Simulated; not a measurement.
Consider the formal exchange of groups at the Si–Cl bond: `C[Si@@H](O)O[Si@H](O)Cl` + `C=CF` → `C[SiH](O)O[SiH2]O` + `C=C(F)Cl`.

Computed with an electronic-structure code on PBE0-D4/def2-TZVP structures; ΔE is electronic, products minus reactants. CBS: MP2 limit from def2 TZ/QZ plus the TZ coupled-cluster correction, frozen cores. DFT in def2-TZVPP. B3LYP here is the variant with VWN-RPA as its local correlation; programs differ in this. One conformer a species, not always the lowest.

`C[Si@@H](O)O[Si@H](O)Cl`:

```xyz
14

C    -2.027    0.998   -0.093
Si   -0.255    0.831   -0.573
O     0.666    1.345    0.701
O     0.095   -0.755   -0.857
Si    1.128   -1.767   -0.120
O     0.955   -1.763    1.496
Cl    3.037   -1.158   -0.614
H    -2.675    0.586   -0.870
H    -2.222    0.457    0.836
H    -2.292    2.047    0.057
H     0.101    1.596   -1.794
H     1.560    1.628    0.502
H     0.931   -3.140   -0.595
H     0.999   -0.903    1.924
```

`C=CF`:

Z-matrix (Å, degrees):
```
C
C 1 1.316
H 1 1.081 2 119.2
H 1 1.082 2 121.6 3 -180.0
F 2 1.336 1 122.3 3 180.0
H 2 1.084 1 125.7 3 0.0
```

`C[SiH](O)O[SiH2]O`:

Cartesian coordinates in Å:
```
C -2.064 -1.055 -0.837
Si -0.295 -0.875 -0.341
O 0.540 -0.327 -1.643
O -0.155 0.198 0.903
Si 0.863 1.426 1.228
O 2.319 1.176 0.487
H -2.466 -0.099 -1.179
H -2.666 -1.402 0.006
H -2.163 -1.779 -1.649
H 0.276 -2.159 0.147
H 1.433 -0.012 -1.475
H 0.335 2.688 0.667
H 1.047 1.502 2.698
H 2.996 0.720 0.988
```

`C=C(F)Cl`:

Z-matrix (Å, degrees):
```
C
C 1 1.318
H 1 1.081 2 119.5
H 1 1.079 2 120.5 3 -180.0
F 2 1.324 1 122.7 3 -0.0
Cl 2 1.709 1 125.5 3 -180.0
```

Problem. Is it downhill or uphill in electronic energy at CCSD(T)/CBS, and by how much? (An estimate is asked.)

Solution. The program gave: Uphill: ΔE = +181.6 kJ/mol.

Problem. What do these levels give: PBE-D4, r2SCAN-D4, ωB97M-V, PBE, r2SCAN, PBE0, B3LYP, HF/def2-TZVPP, SCS-MP2/def2-TZVPP, CCSD(T)/def2-TZVPP, HF/def2-QZVPP, MP2/def2-QZVPP? (Best estimate.)

Solution. Computed: PBE-D4 167.8, r2SCAN-D4 176.6, ωB97M-V 180.6, PBE 164.4, r2SCAN 175.5, PBE0 172.4, B3LYP 171.8, HF/def2-TZVPP 188.9, SCS-MP2/def2-TZVPP 177.0, CCSD(T)/def2-TZVPP 177.8, HF/def2-QZVPP 189.2, MP2/def2-QZVPP 182.3 kJ/mol.

Largest T1 diagnostic among the species: 0.012.

From PBE to PBE0 (25 % exact exchange), in def2-TZVPP and without D4, ΔE moves by +8.0 kJ/mol. The D4 term adds +5.4 kJ/mol with B3LYP and +3.2 kJ/mol with PBE0; it sums over pairs of atoms, weighted by their polarisabilities, and B3LYP, whose exchange is more repulsive, gets the larger term.

Wall-clock times of runs on species here (6 to 14 atoms): PBE-D4/def2-TZVPP single point (4 runs), 1.1 to 12 s each on 2 threads, plus one NVIDIA H100 GPU for 2 of the runs; B97M-V/def2-TZVPP single point (2 runs), 3.7 to 7 s each on 2 threads; wB97M-V/def2-TZVPP single point (4 runs), 4.1 to 15 s each on 2 threads, plus one NVIDIA H100 GPU for 2 of the runs; PBE0-D4/def2-TZVP relaxation (4 runs), 8 s to 2.8 min each on 2 threads, plus one NVIDIA H100 GPU for 2 of the runs. The processor was AMD EPYC 7R13 (where recorded). Some hosts and some GPUs were shared with other jobs. The program was a development build.
